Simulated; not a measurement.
`BB(C)[SiH2]F` + `C[SiH](F)Cl` → `BB(C)Cl` + `C[SiH](F)[SiH2]F`  (redistribution)

Program: an electronic-structure code. Geometries: PBE0-D4/def2-TZVP. ΔE: electronic, gas phase. CBS: MP2 limit from def2 TZ/QZ plus the TZ coupled-cluster correction, frozen cores. One conformer a species, not always the lowest.

```tsv
species	MP2/def2-TZVPP energy (Eh)
`BB(C)[SiH2]F`	-480.53390
`C[SiH](F)Cl`	-889.03090
`BB(C)Cl`	-550.26618
`C[SiH](F)[SiH2]F`	-819.28961
```

**Question.** Work out ΔE.

**Answer.** ΔE = (-550.26618) + (-819.28961) − (-480.53390) − (-889.03090) = 0.00901 Eh = +5.7 kcal/mol. CCSD(T)/CBS gives +5.6 kcal/mol.

Largest T1 diagnostic among the species: 0.013.

Wall times of runs on species here: PBE0-D4/def2-TZVP vibrational analysis (3 runs), 1.7 to 2.2 min each. They ran on 2 to 4 threads of Arm Neoverse V1 (where recorded). Some shared hosts; development build.
